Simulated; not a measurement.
Results of a calculation; reference values are marked as such.
Species: Fl. Configuration: [Rn] 5f14 6d10 7s2 7p2 (a chosen configuration; the ground configuration is not known).

Level of theory: scalar-relativistic Kohn-Sham, LDA (Slater exchange, Perdew-Wang correlation), spin-polarised, spherical densities, point nucleus; open shells are filled with parallel spins first (spin-orbit coupling, left out, can overturn this in heavy ions); hard spherical wall at 1.5 bohr (a radial shooting solver on a logarithmic mesh with Libxc functionals).

Energy parts (hartree):
part                        energy
total                  -49307.6991
kinetic                 68540.2271
electron-nucleus      -135339.1820
Hartree                 18192.6012
exchange-correlation     -701.3454

Orbitals (lengths in bohr, moments of r in powers of bohr; <r^-3> diverges for s and p1/2; r(max) is where P^2 peaks):
orbital,occ.,eigenvalue (hartree),<1/r>,r(max),<r^-3>
1s up,1,-7479.047,203.3,0.004916,-
1s down,1,-7479.028,203.3,0.004916,-
2s up,1,-1530.861,47.68,0.03275,-
2s down,1,-1530.848,47.68,0.03275,-
2p up,3,-1120.084,32.15,0.03109,127100
2p down,3,-1120.069,32.15,0.03109,127100
3s up,1,-405.8851,16.74,0.09553,-
3s down,1,-405.8727,16.74,0.09553,-
3p up,3,-296.9557,12.59,0.1055,33700
3p down,3,-296.9431,12.59,0.1055,33700
3d up,5,-235.6993,11.28,0.08765,2860
3d down,5,-235.6873,11.28,0.08765,2860
4s up,1,-111.5776,7.254,0.2123,-
4s down,1,-111.5618,7.254,0.2124,-
4p up,3,-76.57183,5.721,0.2411,9816
4p down,3,-76.55541,5.721,0.2411,9817
4d up,5,-53.34708,5.101,0.2443,785.8
4d down,5,-53.33009,5.101,0.2443,785.9
4f up,7,-32.04689,4.732,0.2055,184.0
4f down,7,-32.03058,4.732,0.2055,184.0
5s up,1,-24.58055,3.402,0.4240,-
5s down,1,-24.55486,3.402,0.4240,-
5p up,3,-13.12828,2.695,0.4935,2747
5p down,3,-13.10276,2.695,0.4936,2747
5d up,5,-4.85534,2.268,0.5470,188.5
5d down,5,-4.82755,2.268,0.5469,188.6
5f up,7,2.62087,1.839,0.6154,31.64
5f down,7,2.65179,1.840,0.6148,31.68
6s up,1,-0.32912,1.600,0.8520,-
6s down,1,-0.29298,1.600,0.8524,-
6p up,3,3.38858,1.444,0.9865,909.2
6p down,3,3.42358,1.444,0.9862,908.6
6d up,5,7.06984,1.448,1.067,93.49
6d down,5,7.10518,1.448,1.067,93.49
6f up,0,11.42740,1.553,1.127,29.63
6f down,0,11.46439,1.554,1.127,29.65
7s up,1,12.05470,1.667,1.195,-
7s down,1,12.10557,1.669,1.195,-
7p up,2,16.97279,1.691,1.234,1527
7p down,0,17.02884,1.691,1.234,1527
7d up,0,21.50168,1.731,1.257,155.8
7d down,0,21.55545,1.730,1.256,155.6

The highest occupied level is 7p up at 461.85 eV. The configuration is held as typed, so some empty levels lie below it. The pressure on the wall is 327000 GPa. The density falls to 0.001 e/bohr^3 at r = 1.49 bohr.

Run time: the calculation behind this took 0.41 s on one thread (processor not recorded).
